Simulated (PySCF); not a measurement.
bifluoride (F2H), SMILES F.[F-] (of its parts, which are bonded in the computed structure), charge -1, multiplicity 1. Geometry: PBE-D3(BJ)/def2-TZVPD.

All values below come from PBE-D3(BJ)/def2-TZVPD (PySCF).

Harmonic wavenumbers (cm⁻¹): 598, 1245, 1245, 1455. Rotational constants (GHz): 9.880 (linear); symmetry number 2.

Task: Work out the zero-point energy and the ideal-gas rigid-rotor harmonic-oscillator thermochemistry at 298.15 K and 1 atm.

Result: ZPE = ½ Σ hcν = ½ × 4542 cm⁻¹ = 27.17 kJ/mol. H − E(el) = 36.36 kJ/mol. Entropy in J/(mol K): translation 154.44, rotation 56.13, vibration 2.25, total 212.81. G − E(el) = -27.09 kJ/mol. Cp = 35.29 J/(mol K).
